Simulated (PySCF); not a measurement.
Molecule: SMILES [SiH3]CC1CC1, C$_{4}$H$_{10}$Si.

Bonds (- single, = double, # triple, : aromatic): Si1-C2 1.889 Å, C2-C3 1.511 Å, C3-C4 1.501 Å, C4-C5 1.501 Å, C5-C3 1.501 Å. Si1 carries H6, H7, H8; C2 carries H9, H10; C3 carries H11; C4 carries H12, H13; C5 carries H14, H15. H13, H15 are cis to C2 on the ring; H12, H14 are trans to C2 on the ring.

Spin–spin couplings on one PBE0-D3(BJ)/def2-SVP geometry, PySCF 2.14.0 with density-fitted response routines, gas phase, non-relativistic, equivalent pairs averaged (spin–dipole term only in couplings to heteroatoms); isotopes 29Si, 1H, 13C; basis pcJ-1.

Q: How do the couplings (Hz) change with the functional? Times are CPU seconds on 1 thread of an Arm Neoverse V2, shared host.

A: 
```
functional  functions  1J(Si1,H6)  1J(C4,H12)  1J(C4,H13)  1J(C3,H11)  1J(C2,H9)  1J(Si1,C2)  1J(C2,C3)  core-s
        HF        239      -240.1       198.2       195.9       193.9      154.4       -99.6       72.8      33
       LDA        239      -166.6       132.3       130.2       128.3      100.5       -29.8       27.3      20
       PBE        239      -184.5       155.6       153.6       151.6      119.0       -40.9       36.5      27
       KT2        239      -211.1       166.8       164.2       161.8      125.4       -36.0       27.0      28
      PBE0        239      -192.1       160.0       157.8       156.0      122.4       -50.4       41.8      41
     B97-2        239      -203.4       153.1       151.2       148.5      116.5       -58.7       41.0      41
 BHandHLYP        239      -217.7       179.8       177.6       174.9      138.7       -65.7       52.4      46
 CAM-B3LYP        239      -201.8       166.0       163.9       161.4      126.9       -53.4       43.7      60
```
